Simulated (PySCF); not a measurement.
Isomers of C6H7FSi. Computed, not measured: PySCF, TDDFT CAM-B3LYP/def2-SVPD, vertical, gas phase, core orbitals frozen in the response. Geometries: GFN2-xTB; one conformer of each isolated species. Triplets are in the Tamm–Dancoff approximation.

A. `FCC#CC1=CC[SiH2]1`
B. `FC[SiH2]C#CC1=CC1`
C. `C#C[Si@@H]1[C@H]([C@@H]1C=C)F`

Lowest singlet levels (six at most, fewer where fewer were computed) with oscillator strengths:

1. 5.24 eV (f 0.000); 5.35 eV (f 0.192); 5.42 eV (f 0.001); 6.21 eV (f 0.000); 6.58 eV (f 0.002); 6.62 eV (f 0.000); T1 3.39 eV
2. 5.32 eV (f 0.090); 5.41 eV (f 0.181); 5.91 eV (f 0.021); 6.02 eV (f 0.060); 6.26 eV (f 0.023); 6.40 eV (f 0.050); T1 3.93 eV
3. 4.54 eV (f 0.000); 4.80 eV (f 0.245); 5.44 eV (f 0.000); 6.37 eV (f 0.003); 6.52 eV (f 0.218); 6.76 eV (f 0.004); T1 2.96 eV

Task: Which spectrum belongs to which structure?

Result: 1 = A, 2 = C, 3 = B.
- A: S1 at 5.24 eV, HOMO-1→LUMO (84%); Löwdin shares by element: HOMO carbon 78% or more (atoms not listed hold the other 22%); LUMO carbon 77% or more (atoms not listed hold the other 23%); HOMO -8.07 and LUMO 0.15 eV; point group Cs, 3 of its 6 listed states under f = 0.0005.
- B: S1 at 4.54 eV, HOMO-1→LUMO (96%); Löwdin shares by element: HOMO carbon 73% or more (atoms not listed hold the other 27%); LUMO carbon 77% or more (atoms not listed hold the other 23%); HOMO -8.30 and LUMO -0.61 eV.
- C: S1 at 5.32 eV, HOMO→LUMO+1 (46%), HOMO→LUMO (38%); Löwdin shares by element: HOMO carbon 52% or more, silicon 18% (atoms not listed hold the other 31%); LUMO carbon 45% or more, silicon 26% (atoms not listed hold the other 29%); HOMO -7.87 and LUMO 0.16 eV.
A and C have S1 within 0.09 eV of each other; their strongest listed levels stand at 5.35 eV (f 0.192) and 5.41 eV (f 0.181).

Run times: 3 timed runs behind this (TDDFT CAM-B3LYP/def2-SVPD; inputs of 15 atoms) took 91 s to 1.8 min of wall time each, on one thread of Arm Neoverse N1. The hosts were shared with other jobs, which can slow a run.
